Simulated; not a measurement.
Calculated with an electronic-structure code (gas phase, PBE0-D4/def2-TZVP geometries, no zero-point term in ΔE). CCSD(T)/CBS is the MP2 limit (def2-TZVPP, def2-QZVPP) plus CCSD(T) − MP2 in def2-TZVPP, frozen cores. This one scheme is used for every species. For Ge outer-core shells are correlated without core-valence functions, which leaves a few kJ/mol of doubt a bond. Scalar relativity is left out up to krypton. Each species was taken in one conformer, which may not be the lowest.

Reaction (cleavage of the Ge–Al bond): `[Cl][Al]([Cl])[GeH3]` + `CN[SiH2]F` → `C[N]([GeH3])[SiH2]F` + `[Cl][AlH][Cl]`

| species | CCSD(T)/def2-SVP energy (Eh) |
| --- | --- |
| `[Cl][Al]([Cl])[GeH3]` | -3238.16369 |
| `CN[SiH2]F` | -484.67375 |
| `C[N]([GeH3])[SiH2]F` | -2561.18973 |
| `[Cl][AlH][Cl]` | -1161.64098 |

Task: Work out ΔE.

Result: ΔE = (-2561.18973) + (-1161.64098) − (-3238.16369) − (-484.67375) = 0.00673 Eh = +4.2 kcal/mol. CCSD(T)/CBS gives +6.0 kcal/mol.

Task: What do rigid-rotor, harmonic-oscillator terms from PBE0-D4/def2-TZVP frequencies (298.15 K, 1 bar) make of the CCSD(T)/CBS value? (Best estimate.)

Result: the program gave: ΔZPE = -2.0 kcal/mol, ΔH = +3.6 kcal/mol, ΔS = -30 J/(mol·K), ΔG = +5.7 kcal/mol. Modes under 50 cm⁻¹ make the entropy rough.

Largest T1 diagnostic among the species: 0.012.

From BLYP to BHLYP (50 % exact exchange), in def2-TZVPP and without D4, ΔE moves by −2.2 kcal/mol. The D4 term adds −1.7 kcal/mol with B3LYP and −0.9 kcal/mol with PBE0; it sums over pairs of atoms, weighted by their polarisabilities, and B3LYP, whose exchange is more repulsive, gets the larger term.

B3LYP here is the variant with VWN-RPA as its local correlation; programs differ in this.

Wall-clock times of runs on species here (4 to 13 atoms): PBE0-D4/def2-TZVPP single point (4 runs), 0.9 to 11 s each on 2 to 4 threads, plus one NVIDIA H100 GPU for one of the runs; PBE0-D4/def2-TZVP vibrational analysis (4 runs), 11 s to 3.2 min each on 2 to 4 threads, plus one NVIDIA H100 GPU for one of the runs. They ran on AMD EPYC 7R13 or Arm Neoverse V2 (where recorded). Some hosts and some GPUs were shared, so the times are rough. The program was a development build.
